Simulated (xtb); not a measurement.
xtb was given this input:
```
$ xtb mol.xyz --gfn 2 --chrg 1 --opt vtight --json

# file mol.xyz
9

C     -1.23860487    -0.39651902    -0.05981170
O     -1.02081203    -1.62567027    -0.08817063
O     -0.29604598     0.58073133    -0.13099659
H     -2.25211213     0.02755063    -0.07983756
C      1.07254644     0.10301793    -0.08907934
H      1.67759287     0.93683682    -0.05341547
H      1.21323808    -0.49058904     0.83896513
H      1.23326379    -0.51213930    -0.94248654
H     -0.47543398     1.36225157     0.57600217
```

Q: What does this run give for the HOMO-LUMO gap, total energy at the end of the optimisation?

A: 
The HOMO-LUMO gap comes out as 4.87 eV and the total energy at the end of the optimisation comes out as -28.876821 Ry.
